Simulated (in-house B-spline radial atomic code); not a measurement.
RPA and G0W0 on HSE06: Th⁷⁺

Configuration [Xe] 4f14 5d10 6s2 6p3, highest spin, mean-field start HSE06. Computed with an all-electron radial atomic-structure program (B-spline basis): all electrons, scalar-relativistic (spin-free one-electron X2C), finite nucleus, each spin shell either full or empty, empty states to l = 9 with an (l + 1/2)⁻⁴ tail; G0W0 by contour deformation at full frequency.

Without the two-electron picture change, the correlation of inner shells comes somewhat too large for so heavy an element.

Spin-orbit coupling, left out, splits p levels strongly here.

Command:
```bash
python run_gw.py task.json out
```
Settings (radii: box in bohr, nucleus in fm):
```
Z                        90
electrons                83
configuration            [Xe] 4f14 5d10 6s2 6p3
hamiltonian              x2c
method                   hse06
lmax                     9
rms_radius               5.7848
spin_polarised           True
box_radius               8.41
intervals                65
```

Run time, properties included: 12 s on 1 thread of Intel(R) Xeon(R) Platinum 8375C CPU @ 2.90GHz, on a shared host.

Energies (hartree):

| term | value |
| --- | --- |
| mean-field total | -26444.83023 |
| Hartree-Fock functional on these orbitals | -26438.36658 |
| direct second order | -8.4522 |
| second-order exchange | 2.0951 |
| SOSEX correction | 1.9931 |

Q: What is the RPA correlation energy, and what remains with SOSEX?

A: RPA gives -7.5574 hartree (-2.48 eV per electron); RPA + SOSEX gives -5.5643, and the second-order doubles -6.3571 hartree (no singles). SOSEX takes back 26 % of the RPA value.

Quasi-particle levels (eV):

| level | occupied | mean field | Σx - vxc | Σc | QP weight | G0W0 |
| --- | --- | --- | --- | --- | --- | --- |
| 6p up | yes | -95.34 | -4.83 | ? | ? | ? |
| 6s down | yes | -117.18 | -2.72 | -3.11 | 0.967 | -123.00 |
| 5d down | yes | -170.15 | -9.29 | 0.42 | 0.919 | -179.02 |
| 6p down | no | -89.51 | 7.04 | -2.87 | 0.955 | -85.34 |

G0W0 = mean field + (Σx - vxc) + Σc, with Σc (partial-wave tail included) taken at the quasi-particle energy. Only the outer levels were computed. Levels of low weight are left out.

Q: Where does G0W0 put 6p up?

A: At -101.08 eV, with Σc = -0.91 eV and a quasi-particle weight of 0.956. The tabulated removal energy is 95 ± 2.1 eV (NIST, tabulated theory); the calculation leaves out spin-orbit coupling, Breit and QED terms, and what these don't explain is the method's own error.
